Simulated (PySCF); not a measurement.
# A parent and its derivatives

Theory: TDDFT B3LYP/def2-SVPD, vertical, gas phase, core orbitals frozen in the response (PySCF). Geometries: GFN2-xTB; one conformer of each isolated species. Triplets are in the Tamm–Dancoff approximation. 'Strongest' means the level of largest summed f among the lowest 8 singlets; it needn't be the same kind of state in each.

Parent: `P([C@@H](CC)C)=C=O`, with lowest singlet excitation energy 2.94 eV, oscillator strength of the strongest level 0.13, lowest triplet energy 2.59 eV, LUMO energy -1.91 eV, energy of the strongest computed level 6.42 eV, S1–T1 gap 0.34 eV. Its spectrum: 2.94 eV (f 0.000); 4.87 eV (f 0.009); 5.69 eV (f 0.012); 5.95 eV (f 0.019); 6.35 eV (f 0.075).

Shifts from the parent:

| change | SMILES | Δ S1 (eV) | Δ f (strongest) | Δ T1 (eV) | Δ LUMO (eV) | Δ strongest (eV) | Δ S1−T1 (eV) |
| --- | --- | --- | --- | --- | --- | --- | --- |
| sBu replaced by CH2COCH3 | CC(=O)CP=C=O | -0.15 | -0.06 | +0.03 | -0.13 | -1.10 | -0.19 |
| sBu replaced by CH2CH2CF3 | O=C=PCCC(F)(F)F | -0.12 | +0.19 | -0.13 | -0.57 | +0.20 | +0.01 |
| sBu replaced by C3H6OH | O=C=PCCCO | -0.16 | 0.00 | -0.16 | -0.20 | +0.01 | +0.01 |
| sBu replaced by cBu | O=C=PC1CCC1 | -0.21 | +0.01 | -0.21 | -0.17 | -0.46 | +0.01 |
| sBu replaced by CH2OCH3 | COCP=C=O | +0.04 | +0.05 | +0.05 | -0.19 | -0.09 | -0.01 |
| sBu replaced by 2-furyl | O=C=Pc1ccco1 | -0.55 | +0.04 | -0.50 | -0.34 | -2.02 | -0.05 |
| sBu replaced by C2F5 | O=C=PC(F)(F)C(F)(F)F | -0.04 | +0.15 | -0.06 | -1.17 | +0.32 | +0.02 |
| sBu replaced by 2-thienyl | O=C=Pc1cccs1 | -0.64 | +0.02 | -0.60 | -0.51 | -2.29 | -0.04 |

(1) Predict the same shifts for this change: sBu replaced by nBu (`CCCCP=C=O`).

## Answers

(1) Δ lowest singlet excitation energy -0.14 eV, Δ oscillator strength of the strongest level +0.07, Δ lowest triplet energy -0.15 eV, Δ LUMO energy -0.11 eV, Δ energy of the strongest computed level -0.02 eV, Δ S1–T1 gap +0.01 eV. Spectrum: 2.79 eV (f 0.001); 4.76 eV (f 0.007); 5.82 eV (f 0.025); 6.03 eV (f 0.010); 6.35 eV (f 0.015). S1 falls most with sBu replaced by 2-thienyl (-0.64 eV), and it rises most with sBu replaced by CH2OCH3 (+0.04 eV). S1 is simply the lowest singlet of each species and needn't be the same kind of state throughout. Over these 9 changes the shifts of S1 and of the HOMO–LUMO gap correlate with r = 0.83.

Cost: 10 timed runs behind this (TDDFT B3LYP/def2-SVPD; inputs of 10 to 16 atoms) took 16 to 84 s of wall time each (median 35 s), on one thread of various Arm Neoverse processors (where recorded). Some hosts were shared with other jobs.
